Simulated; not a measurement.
**Ligand exchange: C4H11N + C2H6OSn → C4H10O + C2H7NSn**

Species: C4H11N (tert-butylamine) `CC(C)(C)N`, singlet; C2H6OSn `C[CH2][Sn][OH]`, singlet; C4H10O (tert-butanol) `CC(C)(C)O`, singlet; C2H7NSn `C[CH2][Sn][NH2]`, singlet. The partners trade NH2 for OH: C–NH2 and Sn–OH bonds give way to C–OH and Sn–NH2.

Shapes, held fixed at every level: PBE0-D4/def2-TZVP. Flexible molecules stand in one conformer, not always the lowest. Programs: an electronic-structure code. Electronic energies: no zero-point or thermal term.

```tsv
level	kind	ΔE (kJ/mol)	less CCSD(T)/def2-TZVPP
HF/def2-SVP	Hartree–Fock	+15.6	-7.6
B3LYP-D4/def2-TZVPP	global hybrid	+23.9	+0.7
BHLYP-D4/def2-TZVPP	global hybrid	+21.8	-1.4
wB97M-V/def2-TZVPP	range-separated hybrid	+24.5	+1.3
MP2/def2-SVP	perturbation theory	+26.0	+2.8
CCSD/def2-TZVPP	coupled cluster or CI	+22.6	-0.6
CCSD(T)/def2-TZVPP	coupled cluster or CI	+23.2	0.0
```

The highest level, CCSD(T)/def2-TZVPP, gives ΔE = +23.2 kJ/mol; the levels span +15.6 to +26.0. The column of differences is taken from that level and isn't an error. No measured value is set beside it here. For atoms past krypton def2 sets carry core potentials with scalar relativity. Outer-core shells of Sn are correlated in most correlated rows, in sets that cover them unevenly.

Timing: 23 timed runs behind this (inputs of 10 to 16 atoms) took 2.9 s to 17 min of wall time each (median 12 s), on 2 to 4 threads of various AMD EPYC and Arm Neoverse processors (where recorded), plus one NVIDIA H100 GPU for 2 of the runs. Some hosts and some GPUs were shared with other jobs. The program was a development build.
